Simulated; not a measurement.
Au(CO)Br (AuCBrO) was relaxed with r2SCAN-D4 (def2-SVP) in these states: charge +1 doublet, neutral singlet. The geometries follow in no particular order.

In the def2 sets Au takes a core potential; there is no spin–orbit coupling.

A:

```xyz
4

Au   -0.3451    0.5378    0.0321
C     0.6782   -1.0561   -0.0640
O     1.2932   -2.0143   -0.1213
Br   -1.6263    2.5325    0.1532
```

B:

```xyz
4

Au    0.6421    0.0902   -0.1077
C    -1.2731   -0.1789    0.2135
O    -2.3725   -0.3333    0.3978
Br    3.0035    0.4219   -0.5036
```

Question: Judge from the bond lengths which geometry belongs to which state (an estimate).

Answer: A is the neutral singlet (Au1–C2 1.897 Å, Au1–Br4 2.374 Å, C2–O3 1.140 Å); B is the charge +1 doublet (Au1–C2 1.961 Å, Au1–Br4 2.417 Å, C2–O3 1.125 Å).

Of two timed runs behind this (r2SCAN-D4/def2-SVP relaxation; inputs of 4 atoms), the shorter took 17 s of wall time and the longer 3 min, on 4 threads of Arm Neoverse N1. The hosts were shared with other jobs. The program was a development build.
